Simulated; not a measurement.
A nudged elastic band was laid between two geometries of CH5FOSiTe (10 atoms, charge 0, multiplicity 1).

Theory: RKS BLYP-D4/def2-SVP.

```
movable images  : 9
climbing image  : yes
spring          : 5.0 eV/Å²
optimiser       : quadratic models (default)
start path      : through a guess of the saddle point
force threshold : 0.05 eV/Å
iteration limit : 60
end points      : relaxed
```

Initial state:

```xyz
10
Properties=species:S:1:pos:R:3
C -1.542 -0.326 0.907
Te -0.085 1.316 1.263
Si 1.138 0.648 -0.841
O 1.575 -0.969 -0.771
F 0.148 0.724 -2.143
H -0.978 -1.242 0.663
H -2.198 -0.035 0.071
H -2.118 -0.457 1.839
H 2.289 1.570 -1.095
H 1.854 -1.280 0.110
```

Final state:

```xyz
10
Properties=species:S:1:pos:R:3
C -1.534 -0.470 0.924
Te 0.109 0.909 1.493
Si 0.711 1.555 -1.058
O 1.970 -0.241 -0.998
F -0.498 0.679 -1.806
H -1.289 -1.484 1.282
H -1.611 -0.441 -0.177
H -2.463 -0.103 1.395
H 2.920 0.008 -1.010
H 1.769 -0.462 -0.042
```

Task: Which bonds break or form, and what moves?

Result: Bonds broken: Si3–H9. Bonds formed: O4–H9.

Task: What energy profile does the band end with?

Result: The forces met the threshold. The highest image is number 5 of 0 to 10, 2.77 eV above the first end and 1.21 eV above the last; the last end lies 1.56 eV above the first. Neighbouring images differ by up to 1.2 eV, so the band resolves the path poorly. A vibrational analysis at the climbing image gives one clearly imaginary mode, 1310i cm⁻¹: a first-order saddle point. The orbitals stay closed-shell, which can raise the energy where a bond breaks towards radicals; this wasn't checked here.

```
image  path coordinate (Å)  energy (eV)  Si3–H9 (Å)  O4–H9 (Å)
    0                 0.00         0.00        1.50       2.66
    1                 0.38         0.02        1.50       2.63
    2                 0.75         0.19        1.50       2.47
    3                 1.13         0.78        1.50       2.14
    4                 1.50         1.99        1.52       1.75
    5                 1.88         2.77        1.64       1.35
    6                 2.41         1.88        2.15       1.00
    7                 2.94         1.61        2.62       0.98
    8                 3.47         1.58        2.71       0.98
    9                 4.00         1.57        2.70       0.98
   10                 4.53         1.56        2.70       0.98
```

Task: What is the geometry of the highest image?

Result: 
```xyz
10
Properties=species:S:1:pos:R:3
C -1.554 -0.288 0.834
Te -0.108 1.282 1.460
Si 1.003 1.061 -0.849
O 1.769 -0.718 -0.786
F -0.243 0.713 -1.879
H -0.986 -1.142 0.426
H -2.222 0.141 0.070
H -2.114 -0.586 1.738
H 2.468 0.382 -1.148
H 2.070 -0.895 0.137
```

Run time: 4.6 min on 2 threads of Arm Neoverse V2, with other jobs on the host, peak memory 0.15 GiB.
